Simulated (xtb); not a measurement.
Al2Cl2F4, charge +2, singlet, geometry from GFN2-xTB of the parent state (such geometries of metal compounds can be far from the true shape) (a state made from the parent by changing its charge); xtb with GFN0-xTB.

The xtb input:
```
$ xtb mol.xyz --gfn 0 --chrg 2 --uhf 0 --json

# file mol.xyz
8

Al     1.45964656    -0.00886966     0.00954025
Al    -1.45964656     0.00886966    -0.00954025
Cl     0.00973733     1.60173173    -0.00065421
F      2.23181311    -0.01297337     1.45524415
F      2.25063673    -0.01426459    -1.42594686
Cl    -0.00973733    -1.60173173     0.00065421
F     -2.25063673     0.01426459     1.42594686
F     -2.23181311     0.01297337    -1.45524415
```

Output, abridged:

```
   ID    Z sym.   atoms
    1   13 Al     1, 2
    2   17 Cl     3, 6
    3    9 F      4, 5, 7, 8

           -------------------------------------------------
          |                Calculation Setup                |
           -------------------------------------------------

           -------------------------------------------------
          |                 G F N 0 - x T B                 |
           -------------------------------------------------

          ...................................................
          :                      SETUP                      :
          :.................................................:
          :  # basis functions                  56          :
          :  # atomic orbitals                  52          :
          :  # shells                           20          :
          :  # electrons                        46          :
          :  electronic temp.          300.0000000     K    :
          :  accuracy                    1.0000000          :
          :  -> integral cutoff          0.2500000E+02      :
          :  -> integral neglect         0.1000000E-07      :
          ...................................................

         :::::::::::::::::::::::::::::::::::::::::::::::::::::
         ::                     SUMMARY                     ::
         :::::::::::::::::::::::::::::::::::::::::::::::::::::
         :: total energy             -22.993238189072 Eh    ::
         :: gradient norm              0.065709970447 Eh/a0 ::
         :: HOMO-LUMO gap              0.000419727508 eV    ::
         ::.................................................::
         :: H0 energy                -26.163976704436 Eh    ::
         :: repulsion energy           0.092287710156 Eh    ::
         :: electrostat energy         3.081090474034 Eh    ::
         :: -> Gsolv                   0.000000000000 Eh    ::
         ::    -> Gsasa                0.000000000000 Eh    ::
         ::    -> Gshift               0.000000000000 Eh    ::
         :: dispersion energy         -0.002639668827 Eh    ::
         :: short-range corr.          0.000000000000 Eh    ::
         :: add. restraining           0.000000000000 Eh    ::
         :: total charge               2.000000000000 e     ::
         :::::::::::::::::::::::::::::::::::::::::::::::::::::

           -------------------------------------------------
          |                Property Printout                |
           -------------------------------------------------

    * Orbital Energies and Occupations

         #    Occupation            Energy/Eh            Energy/eV
      -------------------------------------------------------------
         1        2.0000           -0.9831756             -26.7536
       ...           ...                  ...                  ...
        11        2.0000           -0.4601884             -12.5224
        12        2.0000           -0.4529158             -12.3245
        13        1.9999           -0.4515476             -12.2872
        14        1.9994           -0.4497518             -12.2384
        15        1.9833           -0.4466033             -12.1527
        16        1.9304           -0.4452185             -12.1150
        17        1.8762           -0.4446448             -12.0994
        18        1.8099           -0.4442030             -12.0874
        19        1.7505           -0.4439132             -12.0795
        20        1.7503           -0.4439123             -12.0795
        21        1.7328           -0.4438380             -12.0774
        22        1.7251           -0.4438071             -12.0766
        23        1.7230           -0.4437986             -12.0764 (HOMO)
        24        1.7191           -0.4437832             -12.0760 (LUMO)
        25                         -0.1502624              -4.0888
        26                         -0.1358546              -3.6968
        27                         -0.1171063              -3.1866
        28                         -0.1125150              -3.0617
        29                         -0.1064872              -2.8977
        30                         -0.0829397              -2.2569
        31                         -0.0790427              -2.1509
        32                         -0.0681717              -1.8550
        33                         -0.0648568              -1.7648
        34                         -0.0643791              -1.7518
       ...                                ...                  ...
        52                          2.7869889              75.8378
      -------------------------------------------------------------
                  HL-Gap            0.0000154 Eh            0.0004 eV
             Fermi-level            0.0000000 Eh            0.0000 eV

     #   Z          covCN         q      C6AA      α(0)
     1  13 Al       3.492     0.511   132.933    22.452
     2  13 Al       3.492     0.511   132.933    22.452
     3  17 Cl       1.542     0.430    85.532    14.138
     4   9 F        0.672     0.030     9.179     3.492
     5   9 F        0.672     0.030     9.179     3.492
     6  17 Cl       1.542     0.430    85.532    14.138
     7   9 F        0.672     0.030     9.179     3.492
     8   9 F        0.672     0.030     9.179     3.492

 Mol. C6AA /au·bohr⁶  :       2765.979062
 Mol. C8AA /au·bohr⁸  :     151269.777542
 Mol. α(0) /au        :         87.145921

Wiberg/Mayer (AO) data.
largest (>0.10) Wiberg bond orders for each atom

 ---------------------------------------------------------------------------
     #   Z sym  total        # sym  WBO       # sym  WBO       # sym  WBO
 ---------------------------------------------------------------------------
     1  13 Al   2.739 --     4 F    0.822     5 F    0.822     3 Cl   0.524
                             6 Cl   0.524
     2  13 Al   2.739 --     8 F    0.822     7 F    0.822     6 Cl   0.524
                             3 Cl   0.524
     3  17 Cl   1.097 --     1 Al   0.524     2 Al   0.524
     4   9 F    0.839 --     1 Al   0.822
     5   9 F    0.839 --     1 Al   0.822
     6  17 Cl   1.097 --     2 Al   0.524     1 Al   0.524
     7   9 F    0.839 --     2 Al   0.822
     8   9 F    0.839 --     2 Al   0.822
 ---------------------------------------------------------------------------

Topologies differ in total number of bonds
Writing topology from bond orders to xtbtopo.mol

 dipole moment from electron density (au)
     X       Y       Z
  -0.0000  -0.0000   0.0000  total (Debye):    0.000

           -------------------------------------------------
          | TOTAL ENERGY              -22.993238189072 Eh   |
          | GRADIENT NORM               0.065709970447 Eh/α |
          | HOMO-LUMO GAP               0.000419727508 eV   |
           -------------------------------------------------

normal termination of xtb
```
